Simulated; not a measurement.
C2H6BSi, SMILES `C=C[B-][SiH3]` (charge -1, multiplicity 1).

Cartesian coordinates (Å):
SMILES: C=C[B-][SiH3]
```xyz
10

C     -2.0779     0.9177     0.2120
C     -1.0281     0.1932     0.6915
B      0.4164     0.2555     1.0146
Si     1.8564    -0.5686    -0.0638
H     -3.0843     0.5140     0.1795
H     -1.9478     1.9323    -0.1523
H     -1.2895    -0.8241     1.0540
H      2.5543    -1.6546     0.7083
H      2.9300     0.4477    -0.3403
H      1.6705    -1.2131    -1.4385
```
Charge -1, spin multiplicity 1.

### Question
Give the natural occupations of the active orbitals, the CASSCF energy and the corrected energy for frozen-core SC-NEVPT2@CASSCF(6e,6o)/aug-cc-pVTZ // PBE0-D3(BJ)/def2-TZVPD run with an electronic-structure code.

### Answer

```yaml
natural_occupations: 1.98, 1.98, 1.95, 0.05, 0.02, 0.02
CASSCF energy: -392.8413 Ha
corrected_energy: -393.3347 Ha
```
